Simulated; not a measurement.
Consider the formal exchange of groups at the Si–Cl bond: `CO[Si]([SiH3])(Cl)Cl` + `C=C(N)N` → `CO[Si](N)([SiH3])Cl` + `C=C(N)Cl`.

Computed with an electronic-structure code on PBE0-D4/def2-TZVP structures; ΔE is electronic, products minus reactants. CBS: MP2 limit from def2 TZ/QZ plus the TZ coupled-cluster correction, frozen cores. Functionals use def2-TZVPP. Each species was taken in one conformer, which may not be the lowest.

**Question.** Is it downhill or uphill in electronic energy at CCSD(T)/CBS, and by how much? (Estimate.)

**Answer.** Computed: Uphill: ΔE = +62.4 kJ/mol.

**Question.** What do these levels give: r2SCAN-D4, PBE0-D4, SCS-MP2/def2-TZVPP, HF/def2-QZVPP, SCS-MP2/def2-QZVPP, HF/CBS(def2)? (An estimate is asked.)

**Answer.** The program gave: r2SCAN-D4 65.7, PBE0-D4 68.2, SCS-MP2/def2-TZVPP 61.1, HF/def2-QZVPP 73.2, SCS-MP2/def2-QZVPP 61.4, HF/CBS(def2) 73.1 kJ/mol.

Largest T1 diagnostic among the species: 0.011.

From PBE to PBE0 (25 % exact exchange), in def2-TZVPP and without D4, ΔE moves by +3.3 kJ/mol. In def2-TZVPP, CCSD(T) changes the Hartree–Fock value by −12.2 kJ/mol (the triples alone add −1.7 kJ/mol) and MP2 changes it by −11.2 kJ/mol.

Wall times of runs on species here: PBE0-D4/def2-TZVP vibrational analysis (2 runs), 92 to 98 s each. They ran on 2 threads of Arm Neoverse V1 or Intel Xeon 6975P-C. Shared hosts; development build.
